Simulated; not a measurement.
Species: Rg. Configuration: [Rn] 5f14 6d10 7s1 (a chosen configuration; the ground configuration is not known). Calculated with a radial shooting solver on a logarithmic mesh with Libxc functionals: scalar-relativistic Kohn-Sham, PBE, spin-polarised, spherical densities, point nucleus; open shells are filled with parallel spins first (spin-orbit coupling, left out, can overturn this in heavy ions); hard spherical wall at 4 bohr.

Unscreened Slater integrals over Kohn-Sham orbitals (hartree). They are taken over the spin-up orbitals. Empty in this configuration: 7p.

integral      value
F0(6d,6d)   0.51472
F2(6d,6d)   0.27560
F4(6d,6d)   0.18428
F0(6d,7s)   0.44710
G2(6d,7s)   0.17586
F0(6d,6p)   0.59313
F2(6d,6p)   0.28578
G1(6d,6p)   0.31632
G3(6d,6p)   0.19826
F0(6d,5f)   0.64380
F2(6d,5f)   0.18365
F4(6d,5f)  0.089459
G1(6d,5f)  0.060957
G3(6d,5f)  0.054451
G5(6d,5f)  0.043830
F0(6d,7p)   0.40753
F2(6d,7p)   0.18466
G1(6d,7p)   0.10399
G3(6d,7p)  0.087157
F0(7s,7s)   0.41132
F0(7s,6p)   0.48449
G1(7s,6p)  0.063441
F0(7s,5f)   0.51120
G3(7s,5f)  0.023136
F0(7s,7p)   0.38353
G1(7s,7p)   0.22994
F0(6p,6p)   0.74527
F2(6p,6p)   0.40721
F0(6p,5f)   0.87652
F2(6p,5f)   0.35275
G2(6p,5f)   0.17013
G4(6p,5f)   0.13541
F0(6p,7p)   0.43584
F2(6p,7p)   0.13747
G0(6p,7p)  0.026616
G2(6p,7p)  0.037881
F0(5f,5f)    1.2343
F2(5f,5f)   0.62901
F4(5f,5f)   0.41947
F6(5f,5f)   0.31181
F0(5f,7p)   0.46017
F2(5f,7p)  0.087500
G2(5f,7p)  0.022914
G4(5f,7p)  0.020838
F0(7p,7p)   0.36517
F2(7p,7p)   0.21639

Time and hardware: the run behind this took 0.5 s of wall time on one thread (processor not recorded).
